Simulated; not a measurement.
Consider the hydrogenolysis of a C–C bond: `FC(F)(F)C[O][GaH2]` + H₂ → `C[O][GaH2]` + `FC(F)F`.

Isolated molecules relaxed with PBE0-D4/def2-TZVP; ΔE leaves out vibrations. CCSD(T)/CBS is the MP2 limit (def2-TZVPP, def2-QZVPP) plus CCSD(T) − MP2 in def2-TZVPP, frozen cores. This one scheme is used for every species. DFT in def2-TZVPP. For Ga outer-core shells are correlated without core-valence functions, which leaves a few kJ/mol of doubt a bond. Scalar relativity is left out up to krypton. One conformer a species, not always the lowest.

CCSD(T)/CBS gives -5.5 kcal/mol.

(1) Another level gave -4.6 kcal/mol. Which?
A. revPBE/def2-TZVPP
B. ωB97M-V/def2-TZVPP
C. CAM-B3LYP/def2-TZVPP
D. r2SCAN0/def2-TZVPP

Largest T1 diagnostic among the species: 0.015.

## Answers

(1) B. ωB97M-V -4.6, CAM-B3LYP -7.5, r2SCAN0 -5.6, revPBE -9.6 kcal/mol.

At CCSD(T), def2-SVP lies +1.5 kcal/mol from the extrapolated value and def2-TZVPP −0.4 kcal/mol. From BLYP to BHLYP (50 % exact exchange), in def2-TZVPP and without D4, ΔE moves by +1.4 kcal/mol.

CCSD(T)/CBS has its own doubt, a few kJ/mol and more with outer-core shells, so smaller differences from it don't rank the levels.

Wall times of runs on species here (2 to 11 atoms): PBE0-D4/def2-TZVPP single point (4 runs), 0.05 to 4.9 s each; PBE0-D4/def2-TZVP vibrational analysis (4 runs), 0.15 s to 4.6 min each. They ran on 2 to 4 threads of Arm Neoverse V2 (where recorded). Some hosts were shared with other jobs. The program was a development build.
